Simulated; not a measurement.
Reactions of C2H7ClOSi (`OC[SiH2]CCl`).

Computed with an electronic-structure code on PBE0-D4/def2-TZVP structures; ΔE is electronic, products minus reactants. CCSD(T)/CBS adds triple-zeta CCSD(T) − MP2 to the extrapolated MP2 energy (def2 sets, frozen cores). This one scheme is used for every species, atoms too. Functionals use def2-TZVPP. No spin–orbit coupling; open shells (•) take unrestricted orbitals. Spin–orbit coupling would lower the free atoms: a little for C, Cl, O, Si. One conformer a species, not always the lowest.

```json
{"reaction": "`OC[SiH2]CCl` → 2 C• + Cl• + 7 H• + O• + Si•", "ωB97X-V (kcal/mol)": "1002.4", "CCSD(T)/CBS(def2) (kcal/mol)": "1000.1"}
{"reaction": "`OC[SiH2]CCl` + `O=CO` → `O=CO[SiH2]CO` + `CCl`", "ωB97X-V (kcal/mol)": "-21.8", "CCSD(T)/CBS(def2) (kcal/mol)": "-22.0"}
{"reaction": "`OC[SiH2]CCl` + CH₃NH₂ → `CN[SiH2]CCl` + CH₃OH", "ωB97X-V (kcal/mol)": "-16.0", "CCSD(T)/CBS(def2) (kcal/mol)": "-16.4"}
{"reaction": "`OC[SiH2]CCl` → `CCO[SiH2]Cl`", "ωB97X-V (kcal/mol)": "-62.2", "CCSD(T)/CBS(def2) (kcal/mol)": "-62.9"}
{"reaction": "`OC[SiH2]CCl` + NH₃ → `N[SiH2]CCl` + CH₃OH", "ωB97X-V (kcal/mol)": "-15.4", "CCSD(T)/CBS(def2) (kcal/mol)": "-15.5"}
{"reaction": "`OC[SiH2]CCl` + H–F → `OC[SiH2]F` + `CCl`", "ωB97X-V (kcal/mol)": "-34.0", "CCSD(T)/CBS(def2) (kcal/mol)": "-32.5"}
{"reaction": "`OC[SiH2]CCl` → `[CH2]` (triplet) + `OC[SiH2]Cl`", "ωB97X-V (kcal/mol)": "75.2", "CCSD(T)/CBS(def2) (kcal/mol)": "72.5"}
{"reaction": "`OC[SiH2]CCl` + H₂S → `OC[SiH2]S` + `CCl`", "ωB97X-V (kcal/mol)": "-16.3", "CCSD(T)/CBS(def2) (kcal/mol)": "-16.2"}
{"reaction": "`OC[SiH2]CCl` → `[CH2]` (triplet) + `O[SiH2]CCl`", "ωB97X-V (kcal/mol)": "68.1", "CCSD(T)/CBS(def2) (kcal/mol)": "63.9"}
{"reaction": "`OC[SiH2]CCl` + H₂O → `OC[SiH2]O` + `CCl`", "ωB97X-V (kcal/mol)": "-23.1", "CCSD(T)/CBS(def2) (kcal/mol)": "-22.1"}
```

Largest T1 diagnostic: 0.016, for `O=CO`.

Wall-clock times of runs on species here (2 to 13 atoms): PBE0-D4/def2-TZVPP single point (19 runs), 0.15 to 6 s each; wB97X-V/def2-TZVPP single point (19 runs), 0.4 to 15 s each; PBE0-D4/def2-TZVP relaxation (19 runs), 0.6 to 99 s each; PBE0-D4/def2-TZVP vibrational analysis (17 runs), 0.8 s to 5.1 min each; CCSD(T)/def2-TZVPP single point (19 runs), 0.25 s to 6.1 min each. They ran on 2 to 4 threads of various AMD EPYC, Arm Neoverse and Intel Xeon processors (where recorded). Some hosts were shared, so the times are rough. The program was a development build.
